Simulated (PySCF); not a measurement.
Geometry (Å), X unknown:
```tsv
atom	x	y	z
X1	0.10	-0.04	0.00
N2	0.06	-0.02	2.39
C3	0.01	0.00	3.54
C4	-0.05	0.02	4.98
H5	0.46	0.93	5.36
H6	0.46	-0.86	5.39
H7	-1.10	0.03	5.31
N8	0.05	-0.01	-2.38
C9	-0.01	0.01	-3.53
C10	-0.09	0.03	-4.97
H11	-0.72	-0.80	-5.32
H12	0.92	-0.08	-5.40
H13	-0.52	0.98	-5.31
F14	1.97	-0.06	0.52
F15	-1.79	-0.06	0.46
F16	0.11	1.84	-0.45
F17	0.12	-1.92	-0.51
```

Total charge 0, multiplicity 1, PBE0-D3(BJ)/def2-SVP geometry.

GIAO shieldings of the other atoms, PBE0, x2c-TZVPall-2c with free s on X and pcSseg-1 elsewhere, two-component X2C with screened spin–orbit coupling, gas phase (PySCF).

```tsv
atoms	spin-free (ppm)	with spin–orbit (ppm)
F14/F15/F16/F17	37.0	37.3
N2/N8	5.8	4.7
C3/C9	62.9	62.9
C4/C10	183.0	183.5
H5/H6/H7/H11/H12/H13	29.11	29.13
```

The difference holds spin–orbit coupling and the nuclei's own spin-dependent field terms, which count from fluorine on.

What is X, and roughly what is its own shielding with spin–orbit coupling?

Answers

X is zirconium (Zr); σ = 2287 ppm at X1. The compound is trans-Zr(NCMe)2F4 (SMILES CC#[N]->[Zr]([F])([F])([F])([F])<-[N]#CC).

Of two timed runs behind this (inputs of 17 atoms), the shorter took 3 min of wall time and the longer 10 min, on one thread of Arm Neoverse V1. The hosts were shared with other jobs.
